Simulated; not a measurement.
N3+, 4 electrons, occupied as [He] 2s1 3d1 (not the ground configuration). Calculated with a radial shooting solver on a logarithmic mesh with Libxc functionals: scalar-relativistic Kohn-Sham, OLYP, spin-unpolarised, spherical densities, finite nucleus; Fermi nuclear charge, rms radius 2.5582 fm.

Radial electron density D(r) = 4 pi r^2 rho(r):

```
   r/bohr * D(r) (the largest magnitude, 7.31, reaches the edge; | marks zero)
 0.008042 |*
 0.008995 |*
  0.01006 | *
  0.01134 | *
  0.01269 |  *
  0.01419 |  *
  0.01587 |   *
  0.01775 |    *
  0.01986 |     *
  0.02221 |      *
  0.02484 |        *
  0.02801 |         *
  0.03133 |           *
  0.03505 |              *
   0.0392 |                *
  0.04384 |                   *
  0.04904 |                       *
  0.05485 |                          *
  0.06135 |                              *
  0.06917 |                                   *
  0.07737 |                                       *
  0.08654 |                                           *
   0.0968 |                                               *
   0.1083 |                                                  *
   0.1211 |                                                    *
   0.1355 |                                                      *
   0.1515 |                                                      *
   0.1708 |                                                     *
   0.1911 |                                                  *
   0.2137 |                                              *
    0.239 |                                         *
   0.2674 |                                   *
   0.2991 |                            *
   0.3345 |                      *
   0.3741 |                *
   0.4218 |            *
   0.4718 |         *
   0.5278 |       *
   0.5903 |      *
   0.6603 |      *
   0.7385 |       *
    0.826 |        *
   0.9239 |        *
    1.042 |        *
    1.165 |       *
    1.303 |      *
    1.458 |     *
     1.63 |    *
    1.824 |   *
     2.04 |   *
    2.282 |   *
    2.572 |  *
    2.877 | *
    3.218 | *
      3.6 |*
    4.026 |*
    4.504 *
    5.037 *
    5.634 *
    6.353 *
    7.106 *
    7.948 *
```

D(r) has 2 maxima, at r = 0.147, 0.939 bohr, and minima at 0.609 bohr, inside which lie 2.08 electrons.

Run time: the run behind this needed 0.06 s (wall time) on one thread (processor not recorded).
